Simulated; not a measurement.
Two isomers of C2H6BFOSi: A = `BC(=C)O[SiH2]F`, B = `BO[SiH](F)C=C`.

Program: an electronic-structure code. Geometries: PBE0-D4/def2-TZVP. ΔE: electronic, gas phase. CBS: MP2 limit from def2 TZ/QZ plus the TZ coupled-cluster correction, frozen cores. DFT in def2-TZVPP. B3LYP here is the variant with VWN-RPA as its local correlation; programs differ in this. Each species was taken in one conformer, which may not be the lowest.

A:

```xyz
12

B     1.3884   -0.5219   -0.4155
C    -0.1390   -0.4929   -0.5755
C    -0.7315   -1.2519   -1.5107
O    -0.9334    0.2932    0.2148
Si   -0.4423    1.2981    1.4144
F    -1.7855    1.9387    1.9709
H     1.9315    0.1513    0.4151
H     2.0367   -1.2240   -1.1284
H    -1.8075   -1.2557   -1.6515
H    -0.1221   -1.8800   -2.1451
H     0.2001    0.5523    2.5184
H     0.4045    2.3928    0.8930
```

B:

Z-matrix (Å, degrees):
```
Si
O 1 1.645
C 1 1.837 2 109.9
F 1 1.592 2 105.7 3 119.2
H 1 1.480 2 110.8 3 -123.6
B 2 1.349 1 133.1 3 129.4
C 3 1.331 1 120.6 2 -124.9
H 3 1.088 1 120.5 2 54.7
H 6 1.203 2 120.0 1 -0.8
H 6 1.198 2 118.1 1 179.5
H 7 1.087 3 121.7 1 -0.3
H 7 1.086 3 122.4 1 179.7
```

Task: Which is lower in electronic energy at CCSD(T)/CBS, and by how much? (Best estimate.)

Result: the program gave: B, by 45.9 kcal/mol.

Task: Give E(B) − E(A) in kcal/mol with PBE0-D4, MP2/def2-TZVPP, ωB97M-V, r2SCAN-D4, B3LYP-D4, HF/def2-TZVPP, CCSD(T)/def2-TZVPP. (An estimate is asked.)

Result: Computed: PBE0-D4 -43.2, MP2/def2-TZVPP -46.4, ωB97M-V -45.2, r2SCAN-D4 -43.4, B3LYP-D4 -43.9, HF/def2-TZVPP -47.3, CCSD(T)/def2-TZVPP -45.5. None reverses the order clearly.

Largest T1 diagnostic: 0.013.

In def2-TZVPP, CCSD(T) changes the Hartree–Fock value by +1.8 kcal/mol (the triples alone add +0.7 kcal/mol) and MP2 changes it by +0.9 kcal/mol. From PBE to PBE0 (25 % exact exchange), in def2-TZVPP and without D4, E(B) − E(A) moves by −1.5 kcal/mol.

Wall-clock times of runs on species here (12 atoms): PBE0-D4/def2-TZVPP single point (2 runs), 2.9 to 3.3 s each; r2SCAN-D4/def2-TZVPP single point (2 runs), 4.3 to 5.5 s each; B3LYP-D4/def2-TZVPP single point (2 runs), 4.5 to 5.5 s each; wB97M-V/def2-TZVPP single point (2 runs), 11 to 13 s each; PBE0-D4/def2-TZVP relaxation (2 runs), 33 to 48 s each; CCSD(T)/def2-TZVPP single point (2 runs), 3.8 to 4.6 min each. They ran on 4 threads of Arm Neoverse V1 or Arm Neoverse V2. The hosts were shared, and the program was a development build.
